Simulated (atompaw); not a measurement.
What the settings do to the PAW (atompaw) potential of californium (Cf)

Base potential:

atompaw 4.2.0.5 input, output lines left out:

```
Cf 98
LDA-PW scalarrelativistic loggrid 2001 logderivrange -6 5 276
7 7 6 5 0 0
7 1 0
6 2 0
5 3 10
0 0 0
c
c
c
c
c
v
v
c
c
c
c
v
v
c
c
c
v
c
v
3
2.60 1.95 2.10 1.45
n
n
y
2.75
n
y
0.1
n
bloechl sinc
4 -0.5 ultrasoft
```

Cutoffs, loose and tight: the cutoffs (Ry, on a coarse ladder) from which the occupation-weighted sum of valence levels, in a spherical-Bessel basis at the reference potential, stays within 10 and 1 mRy of its value at 400 Ry. They see the waves, projectors and local potential, not the compensation charge or the core. A dash means not determined.

A true bound ghost makes a file unfit for plane-wave use even where its test errors are small: the radial tests pick states by their node count and pass the ghost by.

```csv
change,outcome,"cutoff, loose","cutoff, tight",bound ghosts
base,generated,45 Ry,55 Ry,none
"augmentation besselshape compensation charge, radius 1.95 bohr; PAW radius 2.60 bohr; waves and projectors: bloechl",generated,45 Ry,55 Ry,none
"augmentation sinc compensation charge, radius 1.32 bohr; PAW radius 2.60 bohr; waves and projectors: bloechl",generated,45 Ry,55 Ry,none
"waves 6s (bound): rc 2.05 bohr; 7s (bound): rc 2.60 bohr; 6p (bound): rc 2.00 bohr; 7p (bound): rc 2.35 bohr; 6d (bound): rc 2.60 bohr; 6d channel at 2.75 Ry: rc 2.60 bohr; 5f (bound): rc 2.60 bohr; 5f channel at 0.1 Ry: rc 0.90 bohr; augmentation sinc compensation charge, radius 1.95 bohr; PAW radius 2.60 bohr; waves and projectors: custom polynom2 7 10 vanderbiltortho",failed: atompaw: The overlap operator has at least one negative eigenvalue!,–,–,–
core correction smooth core density matched at 1.74 bohr,generated,45 Ry,55 Ry,none
functional PBE,generated,45 Ry,55 Ry,none
"waves 6s (bound): rc 2.05 bohr; 7s (bound): rc 2.60 bohr; 6p (bound): rc 2.00 bohr; 7p (bound): rc 2.35 bohr; 6d (bound): rc 2.60 bohr; 6d channel at 2.75 Ry: rc 2.60 bohr; 5f (bound): rc 2.60 bohr; 5f channel at 0.1 Ry: rc 0.90 bohr; augmentation sinc compensation charge, radius 1.95 bohr; PAW radius 2.60 bohr; waves and projectors: custom rrkj gramschmidtortho",failed: atompaw: The overlap operator has at least one negative eigenvalue!,–,–,–
```

Task: What comes out with this change to the base: local potential bessel scheme, radius 2.10 bohr?

Result: outcome: generated; cutoff, loose: 40 Ry; cutoff, tight: 50 Ry; bound ghosts: none.

Task: What comes out with this change to the base: local potential ultrasoft scheme with l = 4 at -0.5 Ry, radius 1.56 bohr?

Result: outcome: generated, no UPF (negative core plus compensation charge); cutoff, loose: 80 Ry; cutoff, tight: 100 Ry; bound ghosts: s.

Cost: 9 timed runs behind this (2 unconverged or failed) lasted 15 to 25 s of wall time each (median 22 s), on one thread (processor not recorded).
